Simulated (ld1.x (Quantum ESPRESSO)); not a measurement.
# Cutoff test, molybdenum (Mo), TM semilocal

* Element: Mo
* Generator: ld1.x (Quantum ESPRESSO) 7.5
* Type: norm-conserving Troullier–Martins (semilocal form)
* Functional: PBEsol
* Relativity: scalar-relativistic
* Frozen core: [Kr]
* Valence charge: 6
* Reference configuration: 4d5 5s1 5p0
* Partial waves: 5s (bound): rc 2.35 bohr; 5p (bound, empty): rc 2.95 bohr; 4d (bound): rc 1.75 bohr
* Local potential: the d channel
* Core correction: none

The pseudo-atom Hamiltonian at the reference potential is diagonalised in spherical Bessel functions j_l(qr) that vanish at 20 bohr, with q² up to the cutoff. All-electron valence levels (Ry): 5s -0.3027, 5p -0.0743, 4d -0.2770.

Q: How do the lowest levels (Ry) of each channel move with the cutoff, and are there ghosts?

A:

| cutoff (Ry) | s #1 | p #1 | p #2 | d #1 | d #2 | Σ f·Δε (mRy) |
| --- | --- | --- | --- | --- | --- | --- |
| 8 | -0.2972 | -0.0738 | 0.0509 | 0.0103 | 0.0765 | 1442.0 |
| 15 | -0.3019 | -0.0742 | 0.0508 | -0.1162 | 0.0607 | 805.0 |
| 21 | -0.3021 | -0.0742 | 0.0508 | -0.2152 | 0.0578 | 309.9 |
| 35 | -0.3026 | -0.0742 | 0.0508 | -0.2720 | 0.0567 | 25.4 |
| 45 | -0.3027 | -0.0742 | 0.0508 | -0.2766 | 0.0567 | 2.2 |
| 60 | -0.3027 | -0.0742 | 0.0508 | -0.2770 | 0.0567 | 0.3 |
| 400 | -0.3027 | -0.0742 | 0.0508 | -0.2770 | 0.0567 | 0.0 |

Result: no extra level below or beside the all-electron valence levels (s, p, d tested); the semilocal form is local in each channel, so this says nothing of the separable form that plane-wave codes build from it; 10 mRy is reached at 40 Ry and 1 mRy at 50 Ry.

Run time: the calculation behind this needed 2.3 s of wall time on one thread (processor not recorded).
